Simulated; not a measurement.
Rn III, 84 electrons, occupied as [Hg] 6p3 5f1 (not the ground configuration).

Calculated with a radial shooting solver on a logarithmic mesh with Libxc functionals: scalar-relativistic Kohn-Sham, PBE, spin-unpolarised, spherical densities, finite nucleus; Fermi nuclear charge, rms radius 5.6915 fm.

Energy parts (eV):
part                       energy
total                  -640705.89
kinetic                 734158.71
electron-nucleus      -1605186.99
Hartree                 241715.41
exchange-correlation    -11393.03

Orbitals (lengths in bohr, moments of r in powers of bohr):
orbital  occ.  eigenvalue (eV)      <r^2>       <r^4>
1s          2        -98574.54  0.0003153   2.784e-07
2s          2        -17970.38   0.004753  0.00003936
2p          6        -15248.36   0.004119  0.00003375
3s          2        -4424.218    0.03048    0.001400
3p          6        -3654.082    0.03196    0.001599
3d         10        -2914.418    0.02651    0.001228
4s          2        -1071.576     0.1435     0.02956
4p          6        -819.2899     0.1654     0.04010
4d         10        -541.5658     0.1831     0.05223
4f         14        -238.8746     0.1962     0.07180
5s          2        -223.3956     0.6611      0.6198
5p          6        -149.7218     0.8510       1.052
5d         10         -68.0614      1.312       2.715
6s          2         -42.2034      3.607       18.84
6p          3         -26.4173      5.539       45.58
5f          1          -7.2918      13.19       374.5

The highest occupied level is 5f at -7.292 eV. The electron density at the nucleus is 4.094e+06 e/bohr^3 (large components only). The density falls to 0.001 e/bohr^3 at r = 4.28 bohr.

The calculation behind this needed 0.22 s on one thread (processor not recorded).
